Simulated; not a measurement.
Reactions of `N=C=C(F)[SeH]`.

Computed with an electronic-structure code on PBE0-D4/def2-TZVP structures; ΔE is electronic, products minus reactants. CBS: MP2 limit from def2 TZ/QZ plus the TZ coupled-cluster correction, frozen cores. This one scheme is used for every species. DFT in def2-TZVPP. Elements past krypton have def2 core potentials. For Ge, In, Se outer-core shells are correlated without core-valence functions, which leaves a few kJ/mol of doubt a bond. Scalar relativity is left out up to krypton. One conformer a species, not always the lowest.

```
                                                                    reaction  CCSD/CBS(def2) (kJ/mol)  HF/CBS(def2) (kJ/mol)  ωB97M-V (kJ/mol)  CCSD(T)/CBS(def2) (kJ/mol)
                         `N=C=C(F)[SeH]` + `OC=S` → `OC(=S)[SeH]` + `N=C=CF`                      -31                    -30               -30                         -31
               `N=C=C(F)[SeH]` + `C=C[SiH3]` → `C=C([SiH3])[SeH]` + `N=C=CF`                       -7                     -3                -3                          -7
                                  `N=C=C(F)[SeH]` + H₂O → `N=C=C(O)F` + H₂Se                       36                     17                29                          39
     `N=C=C(F)[SeH]` + `[SiH3]BN[SiH3]` → `[SiH3]NB[SeH]` + `N=C=C(F)[SiH3]`                     -141                   -152              -136                        -139
             `N=C=C(F)[SeH]` + `N=C[SiH2]O` → `N=C[SiH2][SeH]` + `N=C=C(O)F`                       69                     67                68                          70
      `N=C=C(F)[SeH]` + `[CH3][InH][Cl]` → `[CH3][In]([Cl])[SeH]` + `N=C=CF`                     -162                   -169              -149                        -159
`N=C=C(F)[SeH]` + `[CH2]1[AlH][SiH2]1` → `[SeH][SiH]1[CH2][AlH]1` + `N=C=CF`                     -112                   -113              -105                        -111
                              `N=C=C(F)[SeH]` + CH₃OH → `OC[SeH]` + `N=C=CF`                       -4                     -6                -2                          -2
                     `N=C=C(F)[SeH]` + `C[SiH3]` → `[SiH3]C[SeH]` + `N=C=CF`                        8                      6                14                          10
`N=C=C(F)[SeH]` + `C[O][GeH]([OH])[F]` → `C[O][GeH]([F])[SeH]` + `N=C=C(O)F`                       21                     20                15                          22
```

Largest T1 diagnostic: 0.018, for `OC=S`.

Wall times of runs on species here (3 to 12 atoms): PBE0-D4/def2-TZVPP single point (24 runs), 0.2 to 6.5 s each on 2 to 4 threads; B97M-V/def2-TZVPP single point (16 runs), 0.55 to 14 s each on 2 to 4 threads; wB97M-V/def2-TZVPP single point (24 runs), 0.55 to 23 s each on 2 to 4 threads; PBE0-D4/def2-TZVP relaxation (24 runs), 0.8 s to 2.6 min each on 2 to 4 threads, plus one NVIDIA H100 GPU for 2 of the runs; CCSD(T)/def2-TZVPP single point (24 runs), 0.3 s to 3.6 min each on 2 to 4 threads, plus one NVIDIA H100 GPU for 2 of the runs; PBE0-D4/def2-TZVP vibrational analysis (16 runs), 0.8 s to 2.9 min each on 2 to 4 threads. They ran on various AMD EPYC, Arm Neoverse and Intel Xeon processors (where recorded). Some hosts and some GPUs were shared, and the program was a development build.
